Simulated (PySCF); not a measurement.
An unknown shows these calculated signals:

1H NMR (600 MHz, computed): δ 3.15 (br s, 1H), 2.50 (s, 6H), 2.08 (br, 3H).

13C{1H} NMR (computed): δ 48.0 (CH3).

PySCF calculation with PBE0-D3(BJ)/def2-SVP structure, σ from GIAO-PBE/pcSseg-2 and spin–spin couplings from B3LYP/pcJ-1 (spin–dipole term only in couplings to heteroatoms); single conformer, averaged over atoms made equivalent by symmetry, fast rotation or ring inversion, non-relativistic, no solvent.

Scale: 1H (31.18 ppm), 13C (179.39 ppm) vs TMS (reference shieldings calculated alike).

Question: Which of these does the molecule contain: a Si–H bond, an aldehyde, an N-methyl group, a methoxy group, an NH or NH2 group?

Answer: 
- A Si–H bond: no.
- An aldehyde: no.
- An N-methyl group: yes (δC 48.0; δH 2.50 (s)).
- A methoxy group: no.
- An NH or NH2 group: yes (δH 3.15 (br s)).

The data belong to SMILES C[NH+]([BH3-])C, C2H10BN; they needn't prove each group on their own.

Carbon signals by region: 1 below 50 ppm.

OH/NH shifts are gas-phase values; hydrogen bonding in solution moves them, usually downfield. Hydrogens on boron are broadened and split by 11B (spin 3/2, 80 %) and 10B (spin 3). Shifts are as computed, not scaled to solution data. Of 1211 compounds with measured shifts, 218 miss one by over three times the rms of a fit or turn the order of signals round; such compounds aren't used in these exercises. Couplings to exchangeable protons are dropped.

Wall time of the runs with 14 atoms in the input: B3LYP/pcJ-1 indirect spin-spin coupling, 13 s; PBE/pcSseg-2 NMR shielding, 31 s. They ran on one thread (processor not recorded). This isn't a like-for-like benchmark.
